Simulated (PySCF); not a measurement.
EPR parameters of [C8H9F]+

Species: C₈H₉F (charge +1 and doublet state).
Structure used (GFN2-xTB), in Å, numbered top down from 1:
```
atom  x, y, z in Å
C1     2.5289   -0.5895    0.4846
C2     1.6271    0.4329   -0.1621
C3     0.1708    0.2298   -0.1232
C4    -0.6618    1.2099   -0.7312
C5    -2.0247    1.0799   -0.7333
C6    -2.5936   -0.0483   -0.1204
F7    -3.8975   -0.1864   -0.1178
C8    -1.8004   -1.0362    0.4926
C9    -0.4371   -0.8917    0.4878
H10    3.5668   -0.2888    0.3710
H11    2.3201   -0.6926    1.5498
H12    2.4110   -1.5745    0.0325
H13    1.8397    1.4324    0.2560
H14    1.9204    0.5729   -1.2174
H15   -0.2066    2.0708   -1.1985
H16   -2.6685    1.8159   -1.1906
H17   -2.2815   -1.8861    0.9530
H18    0.1781   -1.6440    0.9554
```

The hyperfine couplings belong to this conformer and change with its torsions.

Identity: `CCC1=CC=C(F)[CH][CH+]1` [radical] (charge +1).

Level of theory: UKS B3LYP, pcH-1 on C F H, non-relativistic, mean-field spin-orbit, GIAO (PySCF). Isolated species at its GFN2-xTB geometry (one conformer only). Couplings are sensitive to structure, and on GFN2-xTB geometries they can be far from those on DFT ones, by a factor of two or more for some ions and for spin on atoms past the first row. The SCF solution wasn't tested for stability.

```json
{
  "g1, g2, g3": "2.00209, 2.00365, 2.00431",
  "g_iso": "2.00335",
  "Form of g": "rhombic: the two nearest values differ by 30 % of g3 − g1",
  "⟨S²⟩": "0.7577 (exact 0.7500)",
  "HOMO–LUMO gap, α and β orbitals": "6.06, 2.47 eV",
  "Total energy": "-409.82835 Eh",
  "Basis functions": "315"
}
```

Isotropic coupling and dipolar principal values T1 to T3, in MHz:

```csv
atom,isotope,a_iso,T1,T2,T3,Mulliken spin population
C1,13C,-1.5,-0.4,-0.2,0.6,0.00
C2,13C,-14.6,-5.7,-3.5,9.1,-0.01
C3,13C,23.8,-30.7,-30.2,60.9,0.38
C4,13C,-3.1,-8.4,-7.2,15.6,0.07
C5,13C,-10.8,-1.5,-0.8,2.4,-0.01
C6,13C,23.5,-30.8,-30.4,61.2,0.33
F7,19F,89.3,-197.6,-189.0,386.6,0.08
C8,13C,-4.9,-7.0,-6.1,13.1,0.06
C9,13C,-8.9,-4.2,-3.1,7.3,0.02
H10,1H,-1.2,-1.1,-1.1,2.3,0.00
H11,1H,7.6,-1.7,-1.1,2.8,0.00
H12,1H,7.7,-1.7,-1.1,2.8,0.00
H13,1H,117.4,-5.4,-2.1,7.4,0.04
H14,1H,118.7,-5.4,-2.1,7.5,0.04
H15,1H,-7.3,-4.9,-3.1,8.0,0.00
H16,1H,-2.2,-3.0,-2.4,5.4,0.00
H17,1H,-6.5,-4.6,-2.9,7.5,0.00
H18,1H,-4.4,-3.6,-2.9,6.4,0.00
```

The largest Mulliken spin populations are on C3 (+0.38), C6 (+0.33), F7 (+0.08) and C4 (+0.07).

The SMILES `CCC1=CC=C(F)[CH][CH+]1` draws the unpaired electron on C8, whose computed spin population is only +0.06.

Axes: g2 points within 2° of the C2–C3 bond.

Under fast tumbling the dipolar parts average out, and these isotropic splittings remain: 2 × 1H (H13/H14, I = 1/2, 3 lines) with 4.21 mT, 1 × 19F (F7, I = 1/2, 2 lines) with 3.18 mT, 2 × 1H (H15/H18, I = 1/2, 3 lines) with 0.21 mT, 3 × 1H (H10/H11/H12, I = 1/2, 4 lines) with 0.17 mT and 2 × 1H (H16/H17, I = 1/2, 3 lines) with 0.15 mT.

Means are taken over nuclei equivalent by connectivity, which assumes that they swap fast. The three 1H nuclei of mean +4.7 MHz run from -1.2 to 7.7 MHz in the frozen geometry.

The 13C coupling of C3 (23.8 MHz) shows only in satellite lines or after enrichment, since that isotope makes up about 1.07 % of natural carbon.

Examples of negative spin density at the nucleus (bohr⁻³): C2 (-0.0130), C5/C8 (-0.0070) and C4/C9 (-0.0053).

The PySCF run behind this (18 atoms in its input) needed 2.4 min of wall time on one thread (processor not recorded).
